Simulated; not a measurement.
Program: an electronic-structure code.

The input (input.yaml):

```yaml
crystal:
  periodic: [false, false, false]
  atoms:
    - { symbol: Ga, position_ang: [0.107861, -0.003445, 0.207007] }
    - { symbol: H, position_ang: [-0.193683, -1.200221, 1.193156] }
    - { symbol: H, position_ang: [1.539559, 0.32726, -0.363745] }
    - { symbol: O, position_ang: [-1.268794, 0.495934, -0.906761] }
    - { symbol: H, position_ang: [-1.992483, -0.135836, -0.93449] }
    - { symbol: "N", position_ang: [-0.257269, 1.753878, 1.397816] }
    - { symbol: H, position_ang: [-1.075019, 2.04055, 0.858746] }
    - { symbol: Si, position_ang: [1.067311, 2.945559, 1.405387] }
    - { symbol: H, position_ang: [2.238873, 2.287874, 2.02684] }
    - { symbol: H, position_ang: [1.318637, 3.319207, -0.002348] }
    - { symbol: H, position_ang: [0.688695, 4.144912, 2.199878] }
    - { symbol: H, position_ang: [-0.581788, 1.480028, 2.320412] }
basis:
  gaussian: { orbitals: def2-mTZVP }
hamiltonian:
  xc: pbe0
  dispersion: d4
neb:
  order_check: false
  images: 9
  f_tol: 0.05
  max_iterations: 8
  final_atoms:
    - { symbol: Ga, position_ang: [-0.05075505, 0.61255494, -0.29500311] }
    - { symbol: H, position_ang: [-0.33617257, -0.64963026, 2.88367398] }
    - { symbol: H, position_ang: [1.20944857, -0.29851881, -0.31028483] }
    - { symbol: O, position_ang: [-1.62619721, 0.17947383, -1.02596991] }
    - { symbol: H, position_ang: [-1.65936164, -0.6842443, -1.44733999] }
    - { symbol: "N", position_ang: [-0.12468914, 2.27423221, 0.46385763] }
    - { symbol: H, position_ang: [-1.02620614, 2.72738325, 0.36859297] }
    - { symbol: Si, position_ang: [1.12131669, 3.12290218, 1.30323018] }
    - { symbol: H, position_ang: [2.32787753, 2.25156973, 1.28285046] }
    - { symbol: H, position_ang: [1.46370467, 4.42766055, 0.66584038] }
    - { symbol: H, position_ang: [0.76719621, 3.41539484, 2.7234838] }
    - { symbol: H, position_ang: [-0.47426192, 0.07692183, 2.78896643] }
  initial_path:
    images:
      - { positions_ang: [[0.107861, -0.003445, 0.207007], [-0.193683, -1.200221, 1.193156], [1.539559, 0.32726, -0.363745], [-1.268794, 0.495934, -0.906761], [-1.992483, -0.135836, -0.93449], [-0.257269, 1.753878, 1.397816], [-1.075019, 2.04055, 0.858746], [1.067311, 2.945559, 1.405387], [2.238873, 2.287874, 2.02684], [1.318637, 3.319207, -0.002348], [0.688695, 4.144912, 2.199878], [-0.581788, 1.480028, 2.320412]] }
      - { positions_ang: [[0.08607967, -0.00456299, 0.16904414], [-0.17128234, -0.95579654, 1.34157466], [1.50963687, 0.25127561, -0.43288048], [-1.31738808, 0.39911989, -0.913921], [-2.00388267, -0.27257555, -0.8962011], [-0.25780982, 1.82422904, 1.25347533], [-1.09446023, 2.15473329, 0.78454879], [1.07283946, 2.94901428, 1.43174463], [2.22057479, 2.2313483, 1.99439893], [1.38272358, 3.45658563, 0.13266993], [0.66838636, 4.02910508, 2.31311767], [-0.50351759, 1.39322397, 2.22432648]] }
      - { positions_ang: [[0.06429834, -0.00568098, 0.13108128], [-0.14888168, -0.71137208, 1.48999332], [1.47971475, 0.17529121, -0.50201595], [-1.36598216, 0.30230578, -0.92108099], [-2.01528233, -0.4093151, -0.8579122], [-0.25835065, 1.89458008, 1.10913466], [-1.11390147, 2.26891657, 0.71035158], [1.07836793, 2.95246955, 1.45810226], [2.20227658, 2.1748226, 1.96195786], [1.44681015, 3.59396426, 0.26768787], [0.64807772, 3.91329815, 2.42635735], [-0.42524718, 1.30641994, 2.12824096]] }
      - { positions_ang: [[0.04251701, -0.00679896, 0.09311842], [-0.12648102, -0.46694762, 1.63841198], [1.44979262, 0.09930682, -0.57115143], [-1.41457624, 0.20549167, -0.92824099], [-2.026682, -0.54605464, -0.8196233], [-0.25889147, 1.96493112, 0.964794], [-1.1333427, 2.38309986, 0.63615437], [1.08389639, 2.95592483, 1.4844599], [2.18397837, 2.1182969, 1.92951678], [1.51089673, 3.73134289, 0.4027058], [0.62776909, 3.79749123, 2.53959702], [-0.34697677, 1.21961591, 2.03215544]] }
      - { positions_ang: [[0.02073568, -0.00791695, 0.05515556], [-0.10408037, -0.22252317, 1.78683064], [1.4198705, 0.02332242, -0.6402869], [-1.46317031, 0.10867756, -0.93540099], [-2.03808167, -0.68279419, -0.7813344], [-0.2594323, 2.03528216, 0.82045333], [-1.15278393, 2.49728314, 0.56195716], [1.08942485, 2.95938011, 1.51081753], [2.16568016, 2.0617712, 1.89707571], [1.57498331, 3.86872152, 0.53772374], [0.60746045, 3.68168431, 2.65283669], [-0.26870636, 1.13281188, 1.93606993]] }
      - { positions_ang: [[-0.00104565, -0.00903494, 0.01719271], [-0.08167971, 0.02190129, 1.9352493], [1.38994837, -0.05266197, -0.70942238], [-1.51176439, 0.01186345, -0.94256099], [-2.04948133, -0.81953374, -0.7430455], [-0.25997312, 2.1056332, 0.67611266], [-1.17222517, 2.61146643, 0.48775995], [1.09495331, 2.96283538, 1.53717516], [2.14738194, 2.00524551, 1.86463464], [1.63906988, 4.00610015, 0.67274167], [0.58715181, 3.56587738, 2.76607636], [-0.19043595, 1.04600786, 1.83998441]] }
      - { positions_ang: [[-0.01098753, 0.11528304, -0.04524646], [-0.13257828, -0.11240502, 2.12493424], [1.35384841, -0.10183334, -0.62959487], [-1.53465096, 0.04538553, -0.95924277], [-1.97145739, -0.79247585, -0.8839044], [-0.23291633, 2.139353, 0.63366165], [-1.14302136, 2.63464979, 0.46392655], [1.10022599, 2.99484874, 1.49038616], [2.18348106, 2.05451035, 1.7482778], [1.60399684, 4.09041223, 0.67136141], [0.62316069, 3.53578088, 2.75755785], [-0.24720114, 0.85219065, 2.02978081]] }
      - { positions_ang: [[-0.02092941, 0.23960101, -0.10768562], [-0.18347685, -0.24671133, 2.31461917], [1.31774845, -0.15100471, -0.54976736], [-1.55753752, 0.0789076, -0.97592455], [-1.89343345, -0.76541796, -1.02476329], [-0.20585953, 2.1730728, 0.59121065], [-1.11381756, 2.65783316, 0.44009316], [1.10549867, 3.0268621, 1.44359717], [2.21958018, 2.10377519, 1.63192097], [1.5689238, 4.17472431, 0.66998115], [0.65916957, 3.50568437, 2.74903934], [-0.30396633, 0.65837344, 2.21957722]] }
      - { positions_ang: [[-0.03087129, 0.36391899, -0.17012478], [-0.23437543, -0.38101764, 2.50430411], [1.28164849, -0.20017607, -0.46993985], [-1.58042409, 0.11242968, -0.99260634], [-1.81540952, -0.73836007, -1.16562219], [-0.17880273, 2.20679261, 0.54875964], [-1.08461375, 2.68101652, 0.41625976], [1.11077134, 3.05887546, 1.39680817], [2.2556793, 2.15304004, 1.51556413], [1.53385075, 4.25903639, 0.6686009], [0.69517845, 3.47558786, 2.74052083], [-0.36073153, 0.46455624, 2.40937362]] }
      - { positions_ang: [[-0.04081317, 0.48823696, -0.23256395], [-0.285274, -0.51532395, 2.69398905], [1.24554853, -0.24934744, -0.39011234], [-1.60331065, 0.14595176, -1.00928812], [-1.73738558, -0.71130218, -1.30648109], [-0.15174593, 2.24051241, 0.50630864], [-1.05540994, 2.70419989, 0.39242637], [1.11604402, 3.09088882, 1.35001917], [2.29177842, 2.20230488, 1.39920729], [1.49877771, 4.34334847, 0.66722064], [0.73118733, 3.44549135, 2.73200231], [-0.41749672, 0.27073903, 2.59917002]] }
      - { positions_ang: [[-0.05075505, 0.61255494, -0.29500311], [-0.33617257, -0.64963026, 2.88367398], [1.20944857, -0.29851881, -0.31028483], [-1.62619721, 0.17947383, -1.02596991], [-1.65936164, -0.6842443, -1.44733999], [-0.12468914, 2.27423221, 0.46385763], [-1.02620614, 2.72738325, 0.36859297], [1.12131669, 3.12290218, 1.30323018], [2.32787753, 2.25156973, 1.28285046], [1.46370467, 4.42766055, 0.66584038], [0.76719621, 3.41539484, 2.7234838], [-0.47426192, 0.07692183, 2.78896643]] }
  spring: -5.0
```

Run as:

```bash
$ dft run input.yaml --threads 4 --pin off --max-ram 5120MiB --backend cpu --events-out ev --progress --plain --runs-dir out
```

**Question.** What happens when this is run?

**Answer.** The input was rejected before any iteration.

```
Error: invalid value for `neb.spring`: must be finite and > 0; got -5 eV/Å²
```

Timing: the PBE0-D4/def2-mTZVP path search behind this (12 atoms in its input) lasted 0.02 s of wall time on 4 threads of Arm Neoverse V2. The host was shared, so the time is rough. The program was a development build.
